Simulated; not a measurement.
Input (CCSD(T)/6-31G*):

Input:
```yaml
crystal:
  periodic: [false, false, false]
  atoms:
    - {symbol: Zn, position_ang: [0.00000000, 0.00000000, 0.00000000]}
    - {symbol: H, position_ang: [0.00000000, 0.00000000, 1.65578858]}
    - {symbol: H, position_ang: [-0.00000000, -0.00000000, -1.65578858]}
basis:
  gaussian:
    orbitals: 6-31G*
total_charge: 1
magnetization: {spin_polarized: true, initial_magnetization: 1}
correlation: {method: ccsd_t, electrons: outside_noble_gas}
```

Output:

```
Functional definition: HF
integrals: 0.01 GiB planned
389 factors; integrals over basis functions are off by at most 7.8e-4 eV
mean field: 0.09 GiB planned
mean field evaluation 1: about -48387.9091 eV, gradient 5.7e0 eV
mean field evaluation 2: about -48387.9170 eV, gradient 5.7e0 eV
mean field evaluation 4: about -48388.6325 eV, gradient 1.3e0 eV
mean field evaluation 8: about -48388.6737 eV, gradient 3.8e-4 eV
mean field evaluation 16: about -48388.4374 eV, gradient 2.8e0 eV
mean field evaluation 32: about -48386.3484 eV, gradient 1.6e0 eV
mean field -48388.67373157 eV, -1778.2509606143 hartree, gradient 1.9e-6 eV, S^2 0.906201; 3 other end points of the search recorded, 0 dependent functions left out
determinant -48388.67373157 eV, -1778.2509606143 hartree, with singles and doubles -48395.12468184 eV, -1778.4880286640 hartree
determinant -48386.38709893 eV, -1778.1669284144 hartree, with singles and doubles -48393.34608686 eV, -1778.4226665041 hartree
9 core orbitals not correlated
reference -48388.67373157 eV, -1778.2509606143 hartree; 7, 6 occupied and 24, 25 virtual orbitals, 389 factors
second order -6.70258700 eV of doubles, -0.00000000 eV of singles
coupled cluster: 0.09 GiB planned
cycle   1  -6.45250474 eV  change   -1.6e-3 eV  update   1.3e-3
cycle   2  -6.45253660 eV  change   -3.2e-5 eV  update   7.3e-4
cycle   3  -6.45316840 eV  change   -6.3e-4 eV  update   4.3e-4
cycle   4  -6.45342998 eV  change   -2.6e-4 eV  update   1.5e-4
cycle   5  -6.45381213 eV  change   -3.8e-4 eV  update   6.1e-5
cycle   6  -6.45387143 eV  change   -5.9e-5 eV  update   2.2e-5
cycle   7  -6.45388649 eV  change   -1.5e-5 eV  update   6.8e-6
cycle   8  -6.45388716 eV  change   -6.6e-7 eV  update   2.5e-6
coupled cluster: 0.09 GiB planned
perturbative correction -0.18935382 eV, -0.0069586247 hartree
Total energy: -48395.31697256 eV, -1778.4950952174 hartree
```

The spin state was set by rule; other spins were not relaxed.

The determinant is spin-contaminated: <S^2> is 0.91 against 0.75 for a pure state.
